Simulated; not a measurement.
Species: P2+. Configuration: [Ne] 3s2 3p1 (the NIST ground configuration). Method: Dirac Kohn-Sham, LDA (Slater exchange, Perdew-Wang correlation), spin-unpolarised, spherical densities, finite nucleus; open shells are shared between the two j in proportion to 2j + 1; Fermi nuclear charge, rms radius 3.1889 fm; computed with a radial shooting solver on a logarithmic mesh with Libxc functionals.

Spin-orbit splittings of the eigenvalues, e(l+1/2) - e(l-1/2), with zeta = 2 splitting/(2l+1) and mean radii in bohr:

| shell | occ. | splitting (eV) | zeta (eV) | <r> j=l-1/2 | <r> j=l+1/2 |
|---|---|---|---|---|---|
| 2p | 6 | 0.9193 | 0.6129 | 0.4835 | 0.4858 |
| 3p | 1 | 0.08152 | 0.05435 | 1.961 | 1.967 |
| 3d | 0 | 0.002853 | 0.001141 | 2.629 | 2.629 |

Cost: the calculation behind this took 0.06 s (wall time) on one thread (processor not recorded).
